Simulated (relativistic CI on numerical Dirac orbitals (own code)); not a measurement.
Radial Dirac CI calculation of Og⁺.

Command:

```sh
python run_levels.py task.json out
```

Input:

```
atom Og  Z=118  charge=1  electrons=117
nucleus A=295  rms_radius_fm=6.1352
hamiltonian dirac-coulomb  breit=on  qed=on  c_scale=1
orbitals kli  potential=per-configuration
slater_scale 0.6
correlation none
mixing on
grid step=0.0125 r_max=80.9
scf mixing=0.4 start=green max_iterations=30 tolerance=2e-08 node_fill=0.05
configurations
  [Rn] 5f14 6d10 7s2 7p5
  [Rn] 5f14 6d10 7s2 7p4 7d
end
```

Output:

```
SCF 1: [Rn] 5f14 6d10 7s2 7p5
 iter      energy (Ha)   residual   last orbital (Ha)
    1    -54753.450044   3.45e+00     -0.88079
    2    -54797.173713   1.68e+00     -0.58677
    3    -54804.556769   6.44e-01     -0.56199
    4    -54805.890530   5.23e-02     -0.59507
    5    -54805.891949   4.54e-02     -0.57552
    6    -54805.906969   1.13e-02     -0.58178
    7    -54805.910560   2.26e-03     -0.58557
    8    -54805.910091   3.86e-04     -0.58478
    9    -54805.910178   8.13e-05     -0.58484
   10    -54805.910192   1.15e-06     -0.58487
   11    -54805.910191   6.18e-07     -0.58487
   12    -54805.910191   5.01e-09     -0.58487
SCF 2: [Rn] 5f14 6d10 7s2 7p4 7d
 iter      energy (Ha)   residual   last orbital (Ha)
    1    -54753.483678   3.45e+00     -0.31198
    2    -54796.681824   1.68e+00     -0.23832
    3    -54804.082130   6.45e-01     -0.23581
    4    -54805.410885   5.64e-02     -0.24475
    5    -54805.415044   5.35e-02     -0.23741
    6    -54805.427606   1.84e-02     -0.23955
    7    -54805.433304   3.22e-03     -0.24110
    8    -54805.432665   3.81e-04     -0.24081
    9    -54805.432810   1.47e-04     -0.24083
   10    -54805.432780   2.66e-06     -0.24083
   11    -54805.432779   1.05e-06     -0.24083
   12    -54805.432779   7.03e-08     -0.24082
   13    -54805.432779   7.05e-09     -0.24082
orbital energies (Ha): 6s -8.4040  6p1/2 -6.6710  6p3/2 -3.9598  6d3/2 -1.8558  6d5/2 -1.6038  7s -1.4094  7p1/2 -0.9481  7p3/2 -0.5849
configuration averages (Ha): Dirac-Coulomb, Breit, QED
  7p5                         -54805.910191   98.990503   68.347784
  7p4 7d                      -54805.432779   98.988895   68.347555
levels: no., configuration, term, J, E (cm-1), weight
   1 7p5                    2P*  3/2              0.0  1.00
   2 7p4 7d                 2D   3/2          67944.3  0.37
   3 7p4 7d                 4D   7/2          68060.2  0.48
   4 7p4 7d                 4D   5/2          68161.7  0.47
   5 7p4 7d                 2P   1/2          68163.6  0.67
   6 7p4 7d                 4F   9/2          68632.8  0.69
   7 7p4 7d                 2F   7/2          70243.4  0.50
   8 7p4 7d                 4P   1/2          72251.8  0.49
   9 7p4 7d                 2D   3/2          73722.5  0.42
  10 7p4 7d                 2D   5/2          75714.6  0.48
  11 7p4 7d                 2D   3/2          78959.0  0.51
  12 7p4 7d                 2D   5/2          79542.8  0.69
  13 7p5                    2P*  1/2          89765.9  1.00
  14 7p4 7d                 4D   1/2         158761.5  0.82
lowest total energy -54638.708240 Ha
end: converged
```

Against the reference input this run has: end of the grid at 80.9 bohr, Slater scale 0.6, iteration limit 30. The reference run ends at -54638.707643 Ha with Breit and QED terms.

With so few configurations and no correlation, terms lie too far apart (by 10 to 50 % or more near neutrality), their order can be wrong, and levels of other configurations are missing.

Run time about 0.36 s of CPU on one thread of Neoverse-V2 (shared host).
